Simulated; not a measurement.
Results of a calculation; reference values are marked as such.
Species: V V. Configuration: [Ar] 3d1. Code: a radial shooting solver on a logarithmic mesh with Libxc functionals. Model: scalar-relativistic Kohn-Sham, B86b exchange with PBE correlation, spin-unpolarised, spherical densities, point nucleus.

Unscreened Slater integrals over Kohn-Sham orbitals (hartree).

\begin{tabular}{lr}
integral & value \\ \hline
F0(3d,3d) & 0.84537 \\
F2(3d,3d) & 0.40656 \\
F4(3d,3d) & 0.25621 \\
F0(3d,3p) & 0.88333 \\
F2(3d,3p) & 0.42953 \\
G1(3d,3p) & 0.53080 \\
G3(3d,3p) & 0.32612 \\
F0(3d,3s) & 0.90310 \\
G2(3d,3s) & 0.40889 \\
F0(3d,2p) & 1.1480 \\
F2(3d,2p) & 0.22095 \\
G1(3d,2p) & 0.16114 \\
G3(3d,2p) & 0.091356 \\
F0(3p,3p) & 0.93139 \\
F2(3p,3p) & 0.47062 \\
F0(3p,3s) & 0.95263 \\
G1(3p,3s) & 0.63504 \\
F0(3p,2p) & 1.2600 \\
F2(3p,2p) & 0.25169 \\
G0(3p,2p) & 0.099395 \\
G2(3p,2p) & 0.10346 \\
F0(3s,3s) & 0.97593 \\
F0(3s,2p) & 1.2943 \\
G1(3s,2p) & 0.10773 \\
F0(2p,2p) & 3.3363 \\
F2(2p,2p) & 1.5662 \\
\end{tabular}

Derived for the open shells (J is the average intra-shell exchange parameter used in DFT+U). 3d: Racah B = F2/49 - 5 F4/441 = 0.005392 hartree, C = 35 F4/441 = 0.02033 hartree, C/B = 3.77, F4/F2 = 0.630, J = (F2 + F4)/14 = 0.04734 hartree.

Run time: the run behind this needed 0.08 s on one thread (processor not recorded).
